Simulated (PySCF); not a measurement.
Isomers of C6H13ClOSi, mass 164.042 u with the commonest isotopes. The calculation used PBE0/pcSseg-1 in PySCF (dipole) on a GFN2-xTB geometry, gas phase. One conformer each, none proved a minimum here; rigid rotors.

Problem. Order these by rotational constant B, largest first.
A. `[CH3:1][C@@H:2]1[CH2:3][CH2:4][O:5][CH2:6][Si@@H:7]([Cl:8])[CH2:9]1` with C1–C2–C3–C4 173°, C2–C3–C4–O5 81°, C3–C4–O5–C6 -105°, C4–O5–C6–Si7 63°
B. `[CH3:1][CH2:2][C@@H:3]1[C@H:4]([CH3:5])[CH2:6][O:7][Si@H:8]1[Cl:9]` with C1–C2–C3–C4 -173°, C2–C3–C4–C5 -45°, C3–C4–C6–O7 39°, C4–C6–O7–Si8 -21°, C6–O7–Si8–Cl9 -122°
C. `[CH3:1][CH2:2][C@@H:3]1[CH2:4][C@:5]1([Cl:6])[CH2:7][O:8][SiH3:9]` with C1–C2–C3–C4 -89°, C4–C5–C7–O8 -139°, C5–C7–O8–Si9 -175°
D. `[CH3:1][CH:2]([CH3:3])[C@H:4]([CH:5]=[O:6])[CH2:7][SiH2:8][Cl:9]` with C1–C2–C4–C5 -170°, C2–C4–C5–O6 -147°, C2–C4–C7–Si8 176°, C4–C7–Si8–Cl9 34°
E. `[CH3:1][C@@H:2]1[CH2:3][C@H:4]([Cl:5])[CH2:6][O:7][CH2:8][SiH2:9]1` with C1–C2–C3–C4 162°, C2–C3–C4–Cl5 -173°, C3–C4–C6–O7 -82°, C4–C6–O7–C8 105°
F. `[CH2:1]=[CH:2][SiH2:3][C@@:4]([CH3:5])([Cl:6])[CH2:7][O:8][CH3:9]` with C1–C2–Si3–C4 -128°, C2–Si3–C4–C5 172°, Si3–C4–C7–O8 40°, C4–C7–O8–C9 -168°
G. `[CH2:1]=[CH:2][CH2:3][Si@@H:4]([Cl:5])[C@H:6]([CH3:7])[O:8][CH3:9]` with C1–C2–C3–Si4 104°, C2–C3–Si4–Cl5 59°, C3–Si4–C6–C7 179°, Si4–C6–O8–C9 -167°

Solution. B (1043 MHz), A (979.4 MHz), F (929.0 MHz), E (837.4 MHz), C (799.7 MHz), G (728.1 MHz), D (660.4 MHz).

Problem. Order these by out-of-plane moment Σ m c² = (Ia + Ib − Ic)/2, largest first.
A. `[CH2:1]=[CH:2][SiH2:3][C@@:4]([CH3:5])([Cl:6])[CH2:7][O:8][CH3:9]` with C1–C2–Si3–C4 -128°, C2–Si3–C4–C5 172°, Si3–C4–C7–O8 40°, C4–C7–O8–C9 -168°
B. `[CH3:1][CH2:2][C@@H:3]1[C@H:4]([CH3:5])[CH2:6][O:7][Si@H:8]1[Cl:9]` with C1–C2–C3–C4 -173°, C2–C3–C4–C5 -45°, C3–C4–C6–O7 39°, C4–C6–O7–Si8 -21°, C6–O7–Si8–Cl9 -122°
C. `[CH3:1][C@@H:2]1[CH2:3][CH2:4][O:5][CH2:6][Si@@H:7]([Cl:8])[CH2:9]1` with C1–C2–C3–C4 173°, C2–C3–C4–O5 81°, C3–C4–O5–C6 -105°, C4–O5–C6–Si7 63°
D. `[CH2:1]=[CH:2][CH2:3][Si@@H:4]([Cl:5])[C@H:6]([CH3:7])[O:8][CH3:9]` with C1–C2–C3–Si4 104°, C2–C3–Si4–Cl5 59°, C3–Si4–C6–C7 179°, Si4–C6–O8–C9 -167°
E. `[CH3:1][CH:2]([CH3:3])[C@H:4]([CH:5]=[O:6])[CH2:7][SiH2:8][Cl:9]` with C1–C2–C4–C5 -170°, C2–C4–C5–O6 -147°, C2–C4–C7–Si8 176°, C4–C7–Si8–Cl9 34°
F. `[CH3:1][C@@H:2]1[CH2:3][C@H:4]([Cl:5])[CH2:6][O:7][CH2:8][SiH2:9]1` with C1–C2–C3–C4 162°, C2–C3–C4–Cl5 -173°, C3–C4–C6–O7 -82°, C4–C6–O7–C8 105°
G. `[CH3:1][CH2:2][C@@H:3]1[CH2:4][C@:5]1([Cl:6])[CH2:7][O:8][SiH3:9]` with C1–C2–C3–C4 -89°, C4–C5–C7–O8 -139°, C5–C7–O8–Si9 -175°

Solution. A (109.49 u·Å²), E (101.58 u·Å²), C (87.38 u·Å²), G (55.10 u·Å²), B (44.22 u·Å²), D (33.62 u·Å²), F (32.57 u·Å²).

Problem. Order these by radius of gyration √(Σ m r²/M), smallest first.
A. `[CH3:1][CH2:2][C@@H:3]1[CH2:4][C@:5]1([Cl:6])[CH2:7][O:8][SiH3:9]` with C1–C2–C3–C4 -89°, C4–C5–C7–O8 -139°, C5–C7–O8–Si9 -175°
B. `[CH2:1]=[CH:2][SiH2:3][C@@:4]([CH3:5])([Cl:6])[CH2:7][O:8][CH3:9]` with C1–C2–Si3–C4 -128°, C2–Si3–C4–C5 172°, Si3–C4–C7–O8 40°, C4–C7–O8–C9 -168°
C. `[CH3:1][CH:2]([CH3:3])[C@H:4]([CH:5]=[O:6])[CH2:7][SiH2:8][Cl:9]` with C1–C2–C4–C5 -170°, C2–C4–C5–O6 -147°, C2–C4–C7–Si8 176°, C4–C7–Si8–Cl9 34°
D. `[CH3:1][C@@H:2]1[CH2:3][C@H:4]([Cl:5])[CH2:6][O:7][CH2:8][SiH2:9]1` with C1–C2–C3–C4 162°, C2–C3–C4–Cl5 -173°, C3–C4–C6–O7 -82°, C4–C6–O7–C8 105°
E. `[CH2:1]=[CH:2][CH2:3][Si@@H:4]([Cl:5])[C@H:6]([CH3:7])[O:8][CH3:9]` with C1–C2–C3–Si4 104°, C2–C3–Si4–Cl5 59°, C3–Si4–C6–C7 179°, Si4–C6–O8–C9 -167°

Solution. B (2.222 Å), D (2.332 Å), C (2.366 Å), A (2.457 Å), E (2.492 Å).

```json
{"SMILES": "CC(C)[C@H](C=O)C[SiH2]Cl", "point group": "C1", "Ia (u·Å²)": "254.78", "Ib (u·Å²)": "765.25", "Ic (u·Å²)": "816.86", "κ": "-0.94", "μa (D)": "3.88", "μb (D)": "0.74", "μc (D)": "0.06"}
{"SMILES": "C=C[SiH2][C@@](C)(Cl)COC", "point group": "C1", "Ia (u·Å²)": "375.08", "Ib (u·Å²)": "543.99", "Ic (u·Å²)": "700.08", "κ": "-0.34", "μa (D)": "1.93", "μb (D)": "1.84", "μc (D)": "0.36"}
{"SMILES": "CC[C@@H]1[C@H](C)CO[Si@H]1Cl", "point group": "C1", "Ia (u·Å²)": "359.29", "Ib (u·Å²)": "484.61", "Ic (u·Å²)": "755.46", "κ": "0.01", "μa (D)": "2.57", "μb (D)": "1.24", "μc (D)": "0.46"}
{"SMILES": "C=CC[Si@@H](Cl)[C@H](C)OC", "point group": "C1", "Ia (u·Å²)": "358.10", "Ib (u·Å²)": "694.15", "Ic (u·Å²)": "985.02", "κ": "-0.52", "μa (D)": "1.97", "μb (D)": "0.91", "μc (D)": "0.74"}
{"SMILES": "C[C@@H]1C[C@H](Cl)COC[SiH2]1", "point group": "C1", "Ia (u·Å²)": "321.07", "Ib (u·Å²)": "603.52", "Ic (u·Å²)": "859.45", "κ": "-0.49", "μa (D)": "2.14", "μb (D)": "0.32", "μc (D)": "0.18"}
{"SMILES": "CC[C@@H]1C[C@]1(Cl)CO[SiH3]", "point group": "C1", "Ia (u·Å²)": "413.76", "Ib (u·Å²)": "631.97", "Ic (u·Å²)": "935.54", "κ": "-0.24", "μa (D)": "0.28", "μb (D)": "1.72", "μc (D)": "1.57"}
{"SMILES": "C[C@@H]1CCOC[Si@@H](Cl)C1", "point group": "C1", "Ia (u·Å²)": "368.36", "Ib (u·Å²)": "516.01", "Ic (u·Å²)": "709.61", "κ": "-0.19", "μa (D)": "0.94", "μb (D)": "0.16", "μc (D)": "0.30"}
```

Timing: 7 timed runs behind this (PBE0/pcSseg-1 NMR shielding; inputs of 22 atoms) took 52 s to 2 min of wall time each (median 98 s), on one thread of various Arm Neoverse processors. The hosts were shared with other jobs.
